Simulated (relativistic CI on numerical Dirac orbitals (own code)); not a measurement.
# Radial parameters of Pa⁴⁴⁺

Calculated at this level of theory: Dirac-Coulomb-Breit CI, separate exchange-only KLI orbitals for each configuration, QED by a radiative potential, unscaled Slater integrals (own radial code, finite nucleus).

Slater integrals F^k, G^k are unscaled and averaged over j, outside the closed core [Ar] 3d10; ζ comes from projecting the Hamiltonian with its Breit term on Σ l·s of the shell.

- 4s2 4p6 4d10 4f: ζ(4f) = 32813 cm⁻¹; <r>(4f) = 0.3028, <r^2>(4f) = 0.104 (bohr units).
- 4s2 4p6 4d9 4f2: ζ(4d) = 160990, F^2(4f,4f) = 351290, F^4(4f,4f) = 230530, F^6(4f,4f) = 169100, F^2(4d,4f) = 308990, F^4(4d,4f) = 200580, G^1(4d,4f) = 310680, G^3(4d,4f) = 216170, G^5(4d,4f) = 159420, ζ(4f) = 32574 cm⁻¹; <r>(4d) = 0.3263, <r^2>(4d) = 0.1219, <r>(4f) = 0.3032, <r^2>(4f) = 0.1043 (bohr units).
- 4s2 4p5 4d10 4f2: ζ(4p) = 1.3703e+06, F^2(4f,4f) = 351240, F^4(4f,4f) = 230490, F^6(4f,4f) = 169070, F^2(4p,4f) = 314200, G^2(4p,4f) = 246490, G^4(4p,4f) = 181570, ζ(4f) = 32476 cm⁻¹; <r>(4p) = 0.3231, <r^2>(4p) = 0.1186, <r>(4f) = 0.3032, <r^2>(4f) = 0.1043 (bohr units).

Averages of the first 10 configurations, taken without configuration mixing, which lowers the lowest level and can move excited configurations by several eV; other configurations of the list can lie among them:

```tsv
Configuration	Parity	States	Average energy above the lowest level (eV)
4s2 4p6 4d10 4f	odd	14	9.0
4s2 4p6 4d9 4f2	even	910	329.2
4s2 4p5 4d10 4f2	odd	546	702.4
4s2 4p6 4d10 5s	even	2	426.0
4s2 4p6 4d10 5p	odd	6	565.6
4s 4p6 4d10 4f2	even	182	1034.8
4s2 4p4 4d10 4f3	odd	5460	1396.9
4s2 4p6 4d10 5d	even	10	723.5
4s2 4p6 4d9 4f 5s	odd	280	742.3
4s2 4p6 4d8 4f2 5s	even	8190	1062.1
```

Cost: the calculation behind this took 1.1 s on one thread (processor not recorded).
